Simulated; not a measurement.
The input (input.yaml):

```yaml
crystal:
  periodic: [false, false, false]
  atoms:
    - { symbol: Al, position_ang: [0.0, 0.0, 0.0] }
    - { symbol: F, position_ang: [0.0, 0.0, 2.04] }
    - { symbol: Cl, position_ang: [1.9312, 0.0, -1.115] }
    - { symbol: Cl, position_ang: [-1.9312, 0.0, -1.115] }
    - { symbol: H, position_ang: [0.0777, -1.7634, 0.5865] }
    - { symbol: H, position_ang: [0.0582, -1.3201, 1.5347] }
basis:
  gaussian: { orbitals: def2-SVP }
hamiltonian:
  xc: b3lyp
  dispersion: d4
relax:
  f_tol: 0.15
  max_steps: 25
  restrain:
    - { distance: [0, 4], at: 2.76, k: 30.0 }
    - { distance: [5, 1], at: 2.12, k: 30.0 }
    - { distance: [0, 1], at: 1.69, k: 30.0 }
    - { distance: [5, 4], at: 0.66, k: 30.0 }
```

Run as:

```bash
$ dft run input.yaml --threads 1 --pin off --max-ram 2048MiB --backend cpu --events-out ev --progress --plain --runs-dir out
```

Hardware: 1 thread of Arm Neoverse V2, with other jobs on the host.

Roughly how long does this run take, and how much memory?

20 s, with a peak of 0.15 GiB, for 7 ionic steps.
